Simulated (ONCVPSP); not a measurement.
Pseudopotentials across the periodic table

Generated with ld1.x 7.5 (TM, RRKJ, ultrasoft, PAW), atompaw 4.2 or ONCVPSP 4.0.1. The cutoff is in Ry: for ld1.x and atompaw files where the sum of valence levels is converged to 10 mRy in a Bessel basis, for ONCV files where the hardest occupied wave has 1 mHa per electron of residual kinetic energy. The error is the largest all-electron minus pseudo excitation energy over each file’s own test configurations (ionisations up to +4, promotions, holes and added fractions of an electron), all of which were solved. The labels leave out finer settings (local radius, basis sizes, second energies), which also bear on the numbers. Spin-polarised tests are not counted. The rows are a selection from randomly drawn settings: files with unsolved tests, undetermined cutoffs or missed reference levels are left out.

A true bound ghost makes a file unfit for plane-wave use even where its test errors are small: the radial tests pick states by their node count and pass the ghost by.

```tsv
element	potential	cutoff (Ry)	largest error (meV)	bound ghosts
Be	ONCV, PBEsol, scalar-relativistic, rc 0.95/3.95 (sp), local smoothed, core correction no, reference 1s2 2s1.75 2p0.25, qcut 16.3/2.9, projectors 3/1	158	+62	none
B	ONCV, PBE, scalar-relativistic, rc 1.00/1.05/0.90 (spd), local smoothed, core correction yes, reference 2s2, qcut 7.1/9.4/9.4, projectors 3/3/2	25	+24	s
P	ONCV, PBEsol, scalar-relativistic, rc 1.05/0.90/1.00 (spd), local smoothed, core correction yes, reference 2s2 2p6 3s2 3p3, qcut 11.2/19.2/10, projectors 3/2/2	243	+482	none
Sc	ONCV, PBE, fully relativistic, rc 1.60/1.45/1.30/1.50 (spdf), local smoothed, core correction no, reference 3s2 3p6 3d1 4s0.5, qcut 8.3/9.5/6.9/6.4, projectors 2/2/2/1	250	+23	none
Co	ONCV, PBE, scalar-relativistic, rc 2.45/1.90/1.50 (spd), local smoothed, core correction yes, reference 3d8 4s1, qcut 2.7/4.9/9.2, projectors 2/2/2	72	-60	p
Zr	ONCV, PBEsol, scalar-relativistic, rc 2.20/1.30/2.60 (spd), local smoothed, core correction yes, reference 4s2 4p6 4d2 5s2, qcut 5.9/7.6/4.8, projectors 2/1/1	51	+34	none
Os	ONCV, LDA (Perdew-Zunger), fully relativistic, rc 1.90/1.20/1.85/0.75 (spdf), local smoothed, core correction yes, reference 4f13 5s2 5p6 5d7 6s2, qcut 5.7/7.2/7.2/27, projectors 2/2/3/3	554	-411	s, p3/2, p1/2
At	ONCV, PBE, scalar-relativistic, rc 1.80/2.15 (sp), local smoothed, core correction yes, reference 6s2 6p3.5, qcut 2.8/3.2, projectors 1/3	80	-66	s
```

(1) Fill in the row for U: ONCV, PBE, non-relativistic, rc 2.70/2.35/2.85/1.85 (spdf), local f, core correction yes, reference 5f3 6s2 6p6 6d1 7s2, qcut 4.8/5.7/3.1/10.5, projectors 2/1/2/0.

## Answers

(1) cutoff 77 Ry, largest error -150 meV, bound ghosts: s, p.

Timing: 9 timed runs behind this needed 3.9 to 14 s of wall time each (median 4.9 s), on one thread (processor not recorded).
